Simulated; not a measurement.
The gradient vanishes at this geometry of GeBr2 (point group D∞h).

```xyz
3

Ge     0.0000     0.0000     0.0000
Br     0.0000     0.0000     2.4947
Br     0.0000     0.0000    -2.4947
```
Charge 0, spin multiplicity 1.

Question: A frequency calculation with PBE/def2-TZVP, restricted as run follows. What does it show?

Answer: Saddle of order 2, 117i, 117i cm⁻¹. Vibrational wavenumbers (cm⁻¹): 117i, 117i, 178, 236. The lowest imaginary mode moves mainly Ge1, Br2, Br3. Stepping along it and relaxing lowers the energy by 29.9 kcal/mol: the bonds are kept, in a shape that is bent, 102° (that point against this one: Br–Ge 2.37 against 2.49 Å; sorted bond angles differing by up to 78°), and the point group is then C2v (minimum).
